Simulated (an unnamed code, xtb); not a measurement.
## Two isomers of C5H5BrS2

We compare X, `CSc1sccc1Br`, a singlet, with Y, `CSc1csc(Br)c1`, a singlet. Both are isolated molecules in the gas phase, relaxed with PBE0-D3(BJ)/def2-SVP; the shapes shown needn't be the lowest conformers.

X (Å):

```yaml
atoms:
  - { symbol: C, position_ang: [-1.4659, -1.8583, -1.4141] }
  - { symbol: C, position_ang: [0.0908, 0.3924, -1.5092] }
  - { symbol: C, position_ang: [-0.0172, 2.8497, -1.1331] }
  - { symbol: C, position_ang: [0.4479, 2.1822, -0.0303] }
  - { symbol: C, position_ang: [0.5110, 0.7800, -0.2532] }
  - { symbol: Br, position_ang: [1.1020, -0.4309, 1.0446] }
  - { symbol: S, position_ang: [0.0293, -1.2065, -2.2087] }
  - { symbol: S, position_ang: [-0.3892, 1.7847, -2.4219] }
  - { symbol: H, position_ang: [-2.3445, -1.2558, -1.6819] }
  - { symbol: H, position_ang: [-1.3414, -1.8928, -0.3229] }
  - { symbol: H, position_ang: [-1.5954, -2.8810, -1.7961] }
  - { symbol: H, position_ang: [-0.1491, 3.9252, -1.2485] }
  - { symbol: H, position_ang: [0.7443, 2.6618, 0.9024] }
```

Y (Å):

| atom | x (Å) | y (Å) | z (Å) |
| --- | --- | --- | --- |
| C | -0.4080 | -0.7793 | 1.9720 |
| C | 0.0031 | 0.6978 | -0.3095 |
| C | -1.0216 | -0.0126 | -0.8885 |
| C | -0.0491 | 1.6561 | -2.4188 |
| C | 0.5680 | 1.6673 | -1.1989 |
| Br | 0.3473 | 2.7384 | -3.8821 |
| S | 0.6360 | 0.5298 | 1.3180 |
| S | -1.3105 | 0.4860 | -2.5131 |
| H | -1.4664 | -0.4791 | 1.9836 |
| H | -0.0757 | -0.9494 | 3.0048 |
| H | -0.2863 | -1.7119 | 1.4010 |
| H | -1.6284 | -0.8046 | -0.4555 |
| H | 1.3895 | 2.3360 | -0.9417 |

Q: Estimate which is lower in electronic energy at CCSD(T)/def2-SVP + ΔMP2/def2-TZVPP, and by roughly how much.

A: The CCSD(T)/def2-SVP + ΔMP2/def2-TZVPP calculation puts structure X lower, by 2.4 kcal/mol.

Level by level:

```
                             level              geometry  E(Y) − E(X) (kcal/mol)  departure from the last row (kcal/mol)  job, with rough time for the two
                          GFN2-xTB              GFN2-xTB                      −0.8                                    −3.2                      optimisation
                         HF/STO-3G              GFN2-xTB                      −0.5                                    −2.8              single point, 0.84 s
                r2SCAN-D4/def2-SVP              GFN2-xTB                      +2.0                                    −0.4               single point, 6.3 s
              PBE0-D3(BJ)/def2-SVP  PBE0-D3(BJ)/def2-SVP                      +2.7                                    +0.4                optimisation, 65 s
                       HF/def2-SVP  PBE0-D3(BJ)/def2-SVP                      +2.1                                    −0.3           part of the CCSD(T) run
                      MP2/def2-SVP  PBE0-D3(BJ)/def2-SVP                      +3.8                                    +1.4           part of the CCSD(T) run
                  CCSD(T)/def2-SVP  PBE0-D3(BJ)/def2-SVP                      +3.0                                    +0.6                      single point
CCSD(T)/def2-SVP + ΔMP2/def2-TZVPP  PBE0-D3(BJ)/def2-SVP                      +2.4                                                     single point, 2.9 min
```

As drawn, both hold the same kinds of bond in the same numbers.

GFN2-xTB puts the two in the other order. HF/STO-3G finds them nearly level. The largest departure from CCSD(T)/def2-SVP + ΔMP2/def2-TZVPP is that of GFN2-xTB, 3.2 kcal/mol. The last row adds to CCSD(T) the change of the MP2 difference between the two basis sets, here −0.6 kcal/mol.

With thermal terms from frequencies at re-optimised GFN2-xTB minima (ideal gas, soft modes damped towards free rotors, one conformer each, 298.15 K, 1 atm): the zero-point term adds +0.2 kcal/mol; ΔH is +2.4 and ΔG +2.8 kcal/mol.

The correlated steps freeze 24 core orbitals; the filled d shell of Br is correlated, in a basis made for valence electrons. Programs: unnamed code, xtb 6.7.1; the last row on 4 threads of Arm Neoverse V1 on a shared host.
